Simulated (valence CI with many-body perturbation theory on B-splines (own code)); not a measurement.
**Which ion has this spectrum?**

A relativistic CI+MBPT calculation for an atom or ion with 13 electrons gives these levels (eV):

| J | Parity | E | g |
| --- | --- | --- | --- |
| 1/2 | odd | 0.0 | 0.61 |
| 1/2 | even | 326.6 | 1.96 |
| 3/2 | odd | 3919.6 | 1.30 |
| 3/2 | even | 4183.2 | 1.56 |
| 5/2 | even | 4216.6 | 1.29 |
| 3/2 | even | 4247.6 | 0.97 |
| 1/2 | even | 4271.2 | 1.30 |
| 3/2 | even | 4348.1 | 0.81 |
| 3/2 | odd | 4552.5 | 0.65 |
| 3/2 | odd | 4583.5 | 1.09 |
| 5/2 | odd | 4592.4 | 0.97 |
| 1/2 | odd | 4650.8 | 0.41 |
| 3/2 | odd | 4673.7 | 1.22 |
| 3/2 | even | 4952.9 | 0.76 |

The energies are calculated, and their last digits are not significant.

Q: Which is it?
A. Lv103+
B. Ts104+
C. Mc102+
D. Fl101+

A: B. Ts104+, ground level (3s^2 3p1/2) J=1/2.

Time and hardware: the calculation behind this needed 1.8 min on one thread of Intel Xeon at 2.8 GHz (Skylake/Cascade Lake). The host was shared with other jobs.
